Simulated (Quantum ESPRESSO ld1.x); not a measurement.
Q: The mean radii <r> (bohr) of the occupied orbitals of an atom or ion are listed with their occupations. All-electron calculation, scalar-relativistic Kohn-Sham, LDA (Slater exchange, VWN5 correlation), spin-polarised, spherical densities, point nucleus. Program: ld1.x of Quantum ESPRESSO 7.5.

orbital  occ.      <r>
1s          2  0.01299
2s          2  0.05455
2p          6  0.05133
3s          2   0.1408
3p          6   0.1459
3d         10   0.1329
4s          2   0.3037
4p          6   0.3287
4d         10   0.3400
4f         14   0.3324
5s          2   0.6184
5p          6   0.6913
5d         10   0.7816
6s          2    1.177

Name the element and its charge. Open shells, if any, are filled with parallel spins first.

A: Z = 95, americium, charge +15: Am15+ in [Hg]. The 1s radius gives Z: for a bare nucleus <r> = (2 gamma + 1)/(2Z) with gamma = sqrt(1 - (Z/c)^2), 0.01285 bohr for Z = 95, and screening makes it slightly larger (0.01299 here). The occupations add up to 80, and the charge is Z minus that.

Timing: the calculation behind this needed 0.98 s (wall time) on one thread (processor not recorded).
